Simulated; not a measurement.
Results of a calculation; reference values are marked as such.
Problem. Es96+, configuration [He] 2s1. Code: a radial shooting solver on a logarithmic mesh with Libxc functionals. Model: Dirac Kohn-Sham, PBE, spin-unpolarised, spherical densities, point nucleus. Some entries of the table are withheld. Estimate them.

orbital,occ.,eigenvalue (eV),<r^2> (bohr^2),r(max) (bohr)
1s1/2,2,-153987.3,0.0002083,0.007015
2s1/2,1,-39407.09,0.002833,0.04210
2p1/2,0,-39078.15,0.001880,(1)
2p3/2,0,-32902.09,0.002882,(2)
3s1/2,0,-16638.67,0.01557,0.1120
3d3/2,0,(3),(4),0.08613
3d5/2,0,(5),(6),0.09045

Solution. 
(1) 2p1/2 r(max) (bohr): 0.02905
(2) 2p3/2 r(max) (bohr): 0.03844
(3) 3d3/2 eigenvalue (eV): -14669.92
(4) 3d3/2 <r^2> (bohr^2): 0.01184
(5) 3d5/2 eigenvalue (eV): -14239.28
(6) 3d5/2 <r^2> (bohr^2): 0.01287

Run time: the run behind this needed 0.02 s on one thread (processor not recorded).
